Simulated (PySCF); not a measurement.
Match each property card to its molecule.

Structures:
1. `C=CC1=CP(C)C=C1`
2. `O1C(=O)C(=O)O[Si]1(C=C)F`
3. `F[Si@@H](N=C=O)C`
4. `c1(C=O)nnc(s1)C=C`

Card P (geometry GFN2-xTB):
- Rotational constants A, B, C: 5.821, 1.545, 1.306 GHz
- Static isotropic polarisability (CAM-B3LYP/def2-SVPD): 56.9 au
- Point group: C1
- Lowest singlet excitation (TDDFT CAM-B3LYP/def2-SVPD): 7.21 eV (172 nm, f = 0.002)
- Strongest line among the 8 lowest singlet transitions (TDDFT CAM-B3LYP/def2-SVPD): S8 at 9.26 eV (134 nm, f = 0.235)

Card Q (geometry GFN2-xTB):
- Rotational constants A, B, C: 1.760, 0.898, 0.855 GHz
- Static isotropic polarisability (CAM-B3LYP/def2-SVPD): 75.5 au
- 13C chemical shifts (computed TMS as zero) by class (GIAO PBE0/pcSseg-1): 156.5 (2 C), 156.4 (1 C), 127.1 (1 C) ppm
- Strongest line among the 8 lowest singlet transitions (TDDFT CAM-B3LYP/def2-SVPD): S5 at 7.13 eV (174 nm, f = 0.296)
- Dipole moment (CAM-B3LYP/def2-SVPD): 5.85 D

Card R (geometry GFN2-xTB):
- Rotational constants A, B, C: 4.673, 0.862, 0.728 GHz
- Static isotropic polarisability (CAM-B3LYP/def2-SVPD): 100.3 au
- 13C chemical shifts (computed TMS as zero) by class (GIAO PBE0/pcSseg-1): 189.2 (1 C), 174.9 (1 C), 172.1 (1 C), 136.1 (1 C), 131.9 (1 C) ppm
- Isotropic shieldings of nuclei other than C and H, by class (GIAO PBE0/pcSseg-1): -178 (1 N), -130 (1 N), -359 (1 O), 211 (1 S) ppm
- Dipole moment (CAM-B3LYP/def2-SVPD): 3.33 D
- Strongest line among the 8 lowest singlet transitions (TDDFT CAM-B3LYP/def2-SVPD): S3 at 4.52 eV (274 nm, f = 0.510)

Card S (geometry GFN2-xTB):
- Rotational constants A, B, C: 4.489, 1.054, 0.946 GHz
- Static isotropic polarisability (B3LYP/def2-SVPD): 113.9 au
- Strongest line among the 8 lowest singlet transitions (TDDFT B3LYP/def2-SVPD): S5 at 5.84 eV (212 nm, f = 0.542)
- Isotropic shieldings of nuclei other than C and H, by class (GIAO PBE0/pcSseg-1): 338 (1 P) ppm
- 13C chemical shifts (computed TMS as zero) by class (GIAO PBE0/pcSseg-1): 155.0 (1 C), 150.2 (1 C), 148.0 (1 C), 141.9 (1 C), 140.0 (1 C), 120.8 (1 C), 12.8 (1 C) ppm

Species are written as SMILES; each is one conformer at its optimised geometry, gas phase, non-relativistic unless stated. Electronic properties by PySCF. NMR classes are plain means over equivalent atoms (diastereotopic ones count apart unless rotation or inversion swaps them), as if these changed places fast.

Task: Which card belongs to which structure?

Result: P = 3, Q = 2, R = 4, S = 1. What ties each card to its structure:
- 1 (card S), C7H9P, monoisotopic mass 124.0 u, 8 heavy atoms: 7 C in 7 classes; the least shielded carbon (155.0 ppm) is an unsaturated ring carbon; an asymmetric top with C = 0.946 GHz; polarisability 113.9 au for 66 electrons.
- 2 (card Q), C4H3FO4Si, monoisotopic mass 162.0 u, 10 heavy atoms: 4 C in 3 classes; an asymmetric top with C = 0.855 GHz; polarisability 75.5 au for 82 electrons; dipole 5.85 D.
- 3 (card P), C2H4FNOSi, monoisotopic mass 105.0 u, 6 heavy atoms: an asymmetric top with C = 1.306 GHz, the highest such constant on the cards; polarisability 56.9 au for 54 electrons.
- 4 (card R), C5H4N2OS, monoisotopic mass 140.0 u, 9 heavy atoms: 5 C in 5 classes; the least shielded carbon (189.2 ppm) is an aldehyde carbon; an asymmetric top with C = 0.728 GHz, the lowest such constant on the cards; polarisability 100.3 au for 72 electrons; dipole 3.33 D.

Wall time of the runs: TDDFT B3LYP/def2-SVPD (17 atoms), 40 s; TDDFT CAM-B3LYP/def2-SVPD (3 runs, 10 to 13 atoms), 30 to 69 s each; PBE0/pcSseg-1 NMR shielding (3 runs, 13 to 17 atoms), 74 to 86 s each. They ran on one thread of Arm Neoverse V1 or Arm Neoverse V2 (where recorded). This isn't a like-for-like benchmark. Some hosts were shared with other jobs, which can slow a run.
